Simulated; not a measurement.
Reaction (substitution at a C–C bond): `C=CCCl` + `[OH][AlH2]` → `C=C[O][AlH2]` + `CCl`

Calculated with an electronic-structure code (gas phase, PBE0-D4/def2-TZVP geometries, no zero-point term in ΔE). CCSD(T)/CBS adds triple-zeta CCSD(T) − MP2 to the extrapolated MP2 energy (def2 sets, frozen cores). This one scheme is used for every species. Each species was taken in one conformer, which may not be the lowest.

`C=CCCl`:

```xyz
9

C     0.931    0.643    0.858
C    -0.107   -0.116    0.541
C    -0.637   -0.239   -0.839
Cl   -0.551   -1.938   -1.412
H     1.281    0.725    1.880
H     1.469    1.211    0.105
H    -0.625   -0.688    1.305
H    -0.070    0.366   -1.545
H    -1.691    0.035   -0.894
```

`[OH][AlH2]`:

```xyz
5

O    -1.069   -0.281    0.509
Al    0.508   -0.013   -0.053
H    -1.843    0.113    0.111
H     0.747    0.933   -1.302
H     1.657   -0.752    0.735
```

`C=C[O][AlH2]`:

Z-matrix (Å, degrees):
```
C
C 1 1.326
H 1 1.081 2 119.7
H 1 1.083 2 121.3 3 -180.0
O 2 1.345 1 123.4 3 180.0
H 2 1.091 1 120.9 3 -0.0
Al 5 1.700 2 134.4 1 179.7
H 7 1.574 5 115.6 2 180.0
H 7 1.581 5 118.1 2 -0.0
```

`CCl`:

Z-matrix (Å, degrees):
```
C
Cl 1 1.773
H 1 1.088 2 108.6
H 1 1.087 2 108.7 3 -120.0
H 1 1.088 2 108.7 3 120.0
```

```json
{"species": "`C=CCCl`", "CCSD(T)/CBS(def2) energy (Eh)": "-576.92074"}
{"species": "`[OH][AlH2]`", "CCSD(T)/CBS(def2) energy (Eh)": "-319.03157"}
{"species": "`C=C[O][AlH2]`", "CCSD(T)/CBS(def2) energy (Eh)": "-396.30521"}
{"species": "`CCl`", "CCSD(T)/CBS(def2) energy (Eh)": "-499.63220"}
```

(1) Work out ΔE.

(2) What do rigid-rotor, harmonic-oscillator terms from PBE0-D4/def2-TZVP frequencies (298.15 K, 1 bar) make of the CCSD(T)/CBS value? (An estimate is asked.)

Largest T1 diagnostic among the species: 0.013.

Answers

(1) ΔE = (-396.30521) + (-499.63220) − (-576.92074) − (-319.03157) = 0.01490 Eh = +39.1 kJ/mol.

(2) The calculation gave: ΔZPE = -1.2 kJ/mol, ΔH = +39.0 kJ/mol, ΔS = 0 J/(mol·K), ΔG = +38.9 kJ/mol.

From BLYP to BHLYP (50 % exact exchange), in def2-TZVPP and without D4, ΔE moves by +3.1 kJ/mol. At CCSD(T), def2-SVP lies −13.6 kJ/mol from the extrapolated value and def2-TZVPP −2.8 kJ/mol. Leaving LDA and LC-ωPBE aside and taking each functional with its dispersion term where it has one, the values, not all of them listed here, spread over 8.2 kJ/mol, from BLYP-D4 to PBE-QIDH.

Wall-clock times of runs on species here (5 to 9 atoms): CCSD(T)/def2-SVP single point (4 runs), 0.45 to 3.1 s each; BLYP-D4/def2-TZVPP single point (4 runs), 0.55 to 2.3 s each; PBE0-D4/def2-TZVPP single point (4 runs), 0.7 to 3.2 s each; PBE0-D4/def2-TZVP relaxation (4 runs), 2.9 to 37 s each; CCSD(T)/def2-TZVPP single point (4 runs), 2.9 to 73 s each; PBE0-D4/def2-TZVP vibrational analysis (4 runs), 16 s to 2.1 min each. They ran on 2 to 4 threads of Arm Neoverse V1 (where recorded). Some hosts were shared with other jobs. The program was a development build.
